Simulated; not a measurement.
Relaxations of different proposals for one formula. [Ge(OH)4]+. Multiplicity 2 throughout.

Start A:

```xyz
9

O      0.0437    -0.0088     1.3822
Ge     0.0437    -0.0088    -0.3419
O      1.7673    -0.0088    -0.3419
O     -0.8171     1.4821    -0.3419
O     -0.8163    -1.4985    -0.3419
H     -0.4034     0.7253     1.7978
H      2.1739    -0.0050    -1.2058
H     -1.5664     1.5249     0.2480
H     -0.4256    -2.2024    -0.8546
```
Charge +1, spin multiplicity 2.

Method: PBE0/def2-TZVP, unrestricted.

|  | start | first stationary point | final structure | point group | ΔE (kcal/mol) |
|---|---|---|---|---|---|
| A | ligands placed rigidly round Ge2: trigonal monopyramidal | minimum | same bonds, four-coordinate with largest angles of 119° and 119°; against D: sorted bond angles differing by up to 8°; H–O–Ge–O torsions 6/19/24/33/69/77° against 24/29/79° | C1 | 0.4 |
| B | ligands placed rigidly round Ge2: square pyramidal cap | minimum | same bonds, four-coordinate with largest angles of 119° and 119°; against D: sorted bond angles differing by up to 9°; H–O–Ge–O torsions 26/43/46° against 24/29/79° | Cs | 5.8 |
| C | ligands placed rigidly round Ge2: tetrahedral | minimum | same bonds, four-coordinate with largest angles of 120° and 120°; against D: sorted bond angles differing by up to 9°; H–O–Ge–O torsions 14/29/72° against 24/29/79° | C2 | 2.4 |
| D | ligands placed rigidly round Ge2: square planar | minimum | same bonds, four-coordinate with largest angles of 128° and 111° | C2 | 0.0 |
| E | reference geometry (rough parent molecule geometry) | minimum | same bonds, four-coordinate with largest angles of 128° and 111° | C2 | 0.0 |
| F | ligands placed rigidly round Ge2: seesaw | minimum | same bonds, four-coordinate with largest angles of 128° and 111° | C2 | 0.0 |

ΔE is the electronic energy of the final structure above the lowest one found. Bonds are judged by distance (1.2 times the sum of covalent radii, 1.32 for bridging hydrogen, 1.5 where pieces are held stiffly; atoms across a flat four-ring of two O, N, S or halogen bridges, and doubly bridged s-block atoms, are not joined). An optimiser finds the nearest stationary point, so a lower structure may exist.
